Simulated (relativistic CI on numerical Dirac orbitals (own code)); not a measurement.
**No32+: computed level list**

Computed by Dirac-Coulomb-Breit CI, KLI orbitals optimised for each configuration, model QED (radiative potential, 1s self-energy scaled to tabulated hydrogen-like ionisation energies), unscaled Slater integrals (own radial code, finite nucleus).

Configuration list (outside the closed core [Kr] 4d10 4f14): 5s2 5p6 5d2, 5s2 5p6 5d 5f, 5s2 5p5 5d3, 5s2 5p6 5d 5g, 5s2 5p6 5d 6s, 5s 5p6 5d3, 5s2 5p5 5d2 5f, 5s2 5p6 5f 6s, 5s2 5p6 5d 6p, 5s2 5p5 5d2 5g, 5s 5p6 5d2 5f, 5s2 5p6 5f2, 5s2 5p5 5f3, 5s2 5p6 6s2, 5s2 5p5 5f 6s2. Double excitations out of closed p, d and f shells are left out; levels of such configurations are missing from the list, as are those of other unlisted configurations, and high levels can miss mixing partners. These lack a partner that the ground configuration has and come out too high: 5s2 5p5 5d2 5g, 5s 5p6 5d2 5f.

The lowest level is 5s2 5p6 5d2 3F_2, with 72 % of that term; Hund's rules for 5s2 5p6 5d2 give 3F with J = 2, in agreement.

```csv
No.,Configuration,Term,J,E (cm⁻¹),%,Next component (%),Lifetime (s)
1,5s2 5p6 5d2,3F,2,0,72,24 1D,
2,5s2 5p6 5d2,3P,0,51138,70,30 1S,2.31e-01
3,5s2 5p6 5d2,3F,3,173163,99,1 5s2 5p5 5d2 5f 3F,1.04e-05
4,5s2 5p6 5d2,3P,2,195747,49,29 1D,2.13e-05
5,5s2 5p6 5d2,3P,1,203640,99,1 5s2 5p5 5d2 5f 3P,1.96e-05
6,5s2 5p6 5d2,1G,4,204634,71,29 3F,2.89e-03
7,5s2 5p6 5d2,3F,4,364984,71,29 1G,7.74e-06
8,5s2 5p6 5d2,1D,2,382580,47,46 3P,7.28e-06
9,5s2 5p6 5d2,1S,0,440499,70,30 3P,4.64e-06
10,5s2 5p5 5d3,3D°,2,1071302,27,20 5F°,1.52e-10
11,5s2 5p5 5d3,5D°,1,1083643,29,21 3P°,1.13e-10
12,5s2 5p5 5d3,5D°,0,1091941,51,43 3P°,2.52e-09
13,5s2 5p5 5d3,3F°,3,1101880,25,17 3G°,3.27e-10
14,5s2 5p5 5d3,5F°,3,1218625,37,26 5D°,2.20e-10
15,5s2 5p5 5d3,5S°,2,1232704,30,22 3P°,1.40e-10
16,5s2 5p5 5d3,5G°,4,1235085,31,25 5F°,3.21e-10
17,5s2 5p5 5d3,3F°,2,1247862,39,37 5D°,1.06e-10
18,5s2 5p5 5d3,5D°,1,1252027,40,35 3D°,9.48e-11
19,5s2 5p5 5d3,3G°,5,1257441,31,30 3H°,1.46e-10
20,5s2 5p5 5d3,3P°,0,1259372,40,36 5D°,1.53e-10
21,5s2 5p5 5d3,3G°,3,1260076,44,26 3F°,1.41e-10
22,5s2 5p5 5d3,3F°,4,1260989,31,18 1G°,1.94e-10
23,5s2 5p5 5d3,3H°,6,1263326,44,24 3I°,9.98e-03
24,5s2 5p5 5d3,3G°,4,1281301,32,21 3F°,4.20e-10
25,5s2 5p5 5d3,3D°,2,1284601,32,24 1D°,2.17e-10
26,5s2 5p5 5d3,3S°,1,1284852,33,27 3P°,7.47e-11
27,5s2 5p5 5d3,3G°,3,1287469,26,20 3F°,1.63e-10
28,5s2 5p5 5d3,3G°,5,1307293,32,30 1H°,4.72e-10
29,5s2 5p5 5d3,3F°,4,1322250,33,25 5D°,2.68e-09
30,5s2 5p5 5d3,3P°,2,1332499,34,20 3D°,8.93e-11
31,5s2 5p5 5d3,3G°,3,1337248,53,17 1F°,3.44e-12
32,5s2 5p5 5d3,3D°,3,1360849,40,16 3F°,3.61e-11
33,5s2 5p5 5d3,3F°,2,1368074,41,18 1D°,1.89e-12
34,5s2 5p5 5d3,3D°,1,1394236,33,21 3P°,1.15e-12
35,5s2 5p5 5d3,5F°,4,1398940,26,24 5D°,5.39e-10
36,5s2 5p5 5d3,3D°,2,1411383,31,22 3F°,2.38e-10
37,5s2 5p5 5d3,3D°,1,1412520,41,21 1P°,1.80e-12
38,5s2 5p5 5d3,5G°,5,1414073,39,24 5F°,1.38e-10
39,5s2 5p5 5d3,5G°,6,1426483,51,25 3I°,1.19e-05
40,5s2 5p5 5d3,5D°,3,1436736,21,20 3G°,3.42e-11
41,5s2 5p5 5d3,3D°,2,1437115,33,12 3P°,3.53e-11
42,5s2 5p5 5d3,3P°,1,1440489,61,17 5D°,4.94e-11
43,5s2 5p5 5d3,3G°,4,1442367,33,23 3F°,8.86e-11
44,5s2 5p5 5d3,3I°,7,1445357,100,,2.97e-05
45,5s2 5p5 5d3,3G°,5,1445655,36,33 3H°,1.53e-10
46,5s2 5p5 5d3,3D°,3,1450381,51,16 3F°,7.93e-11
47,5s2 5p5 5d3,3F°,4,1453000,43,27 3G°,1.98e-11
48,5s2 5p5 5d3,3G°,5,1464965,59,17 1H°,3.32e-11
49,5s2 5p5 5d3,3F°,3,1466898,38,30 3D°,8.80e-11
50,5s2 5p5 5d3,1G°,4,1472427,39,22 3F°,5.83e-10
51,5s2 5p5 5d3,3H°,6,1477932,68,26 1I°,2.02e-05
52,5s2 5p5 5d3,3D°,1,1478867,58,15 1P°,4.55e-11
53,5s2 5p5 5d3,3P°,0,1481453,79,17 5D°,2.05e-10
54,5s2 5p5 5d3,1D°,2,1491011,41,37 3F°,1.33e-10
55,5s2 5p6 5d 5f,3H°,4,1502913,46,17 1G°,1.71e-11
56,5s2 5p5 5d3,3G°,3,1507530,23,18 3F°,1.27e-11
57,5s2 5p5 5d3,3F°,4,1517445,42,24 3G°,4.09e-11
58,5s2 5p5 5d3,3P°,2,1524599,24,21 1D°,9.87e-12
59,5s2 5p5 5d3,3G°,5,1530355,39,35 1H°,1.70e-11
60,5s2 5p5 5d3,3P°,1,1534274,41,30 3D°,5.45e-11
61,5s2 5p5 5d3,3F°,3,1547105,37,29 1F°,7.60e-12
62,5s2 5p5 5d3,3D°,2,1553061,38,18 3F°,2.81e-12
63,5s2 5p5 5d3,3F°,3,1559635,29,19 1F°,2.33e-12
64,5s2 5p5 5d3,3D°,2,1560427,42,18 1D°,5.79e-12
65,5s2 5p5 5d3,3P°,1,1567841,39,30 3D°,2.31e-12
66,5s2 5p5 5d3,3D°,2,1570118,25,21 5s2 5p6 5d 5f 3F°,7.11e-13
67,5s2 5p5 5d3,3P°,0,1575612,67,18 5s2 5p6 5d 5f 3P°,2.27e-12
68,5s2 5p6 5d 5f,3H°,4,1578450,35,14 5s2 5p5 5d3 1G°,2.57e-12
69,5s2 5p5 5d3,3H°,6,1605212,50,35 5G°,5.60e-06
70,5s2 5p6 5d 5f,3F°,2,1607371,36,22 5s2 5p5 5d3 3D°,7.48e-13
```

Energies count from the lowest computed level; ° marks odd parity; lifetimes are radiative, by E1, M1, E2, M2, E3 decay to levels of this space only.

The mean weight of the leading LS term, summed over parents, in these 70 levels is 44 %, and that of the leading jj configuration (from the same eigenvectors) 90 %, so jj coupling describes them better and the LS labels are nominal.

At this charge energies of transitions that change n are usually good to better than 1 %, and those within a shell (Δn = 0) to a few per cent. Terms inside the open d or f shell come out 10 to 20 % too wide with unscaled integrals.

LS names give the leading component of a level, which can be under half, so a name can repeat, a term be missing and a line seem to break the LS rules.

Cost: the run behind this took 2.9 s on one thread of Arm Neoverse N1. The host was shared with other jobs, which can slow a run.
